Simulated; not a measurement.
`C=[C](Cl)[AlH][SiH3]` and `C=C(Cl)[SeH]` differ in one atom or group.

PBE0-D4/def2-TZVP geometries, multiplicity 1. Each molecule was computed in one conformer, which needn't be the lowest.

Scalar relativity is left out up to krypton.

```tsv
property	`C=[C](Cl)[AlH][SiH3]`
LUMO energy (B3LYP/def2-TZVPP) / eV	-2.40
HOMO energy (PBE0/def2-TZVPP) / eV	-7.59
size of the dipole moment (B3LYP/def2-TZVPP) / D	1.16
HOMO–LUMO gap (ωB97M-V/def2-TZVPP) / eV	9.10
LUMO energy (PBE/def2-TZVPP) / eV	-2.99
HOMO energy (PBE/def2-TZVPP) / eV	-6.45
```

(1) Give the same properties after the change, and the shifts. (Best estimate.)

## Answers

(1) The calculation gave: 
```csv
property,`C=C(Cl)[SeH]`,shift
LUMO energy (B3LYP/def2-TZVPP) / eV,-0.91,1.49
HOMO energy (PBE0/def2-TZVPP) / eV,-6.83,0.76
size of the dipole moment (B3LYP/def2-TZVPP) / D,0.73,-0.43
HOMO–LUMO gap (ωB97M-V/def2-TZVPP) / eV,10.35,1.25
LUMO energy (PBE/def2-TZVPP) / eV,-1.63,1.36
HOMO energy (PBE/def2-TZVPP) / eV,-5.73,0.72
```

With PBE0 the HOMO rises by 0.76 eV and the LUMO rises by 1.53 eV, so the gap widens by about 0.77 eV. PBE moves the HOMO by 0.72 eV and ωB97M-V by 0.65 eV. Dipoles are sizes alone; their direction can turn.

B3LYP here is the variant with VWN-RPA as its local correlation; programs differ in this.

Spin–orbit coupling is left out; it splits and shifts lone-pair levels of the heavy atoms by tenths of an eV.

Positive LUMOs are unbound, so they and the gaps depend on the basis.

Wall times of runs on species here (7 to 11 atoms): PBE0-D4/def2-TZVPP single point (2 runs), 2.9 to 4.2 s each on 2 to 4 threads; B97M-V/def2-TZVPP single point, 13 s on 2 threads; PBE0-D4/def2-TZVP relaxation (2 runs), 38 to 70 s each on 2 to 4 threads; PBE0-D4/def2-TZVP vibrational analysis, 2.5 min on 2 threads. They ran on Arm Neoverse V1 or Arm Neoverse V2. The hosts were shared, and the program was a development build.
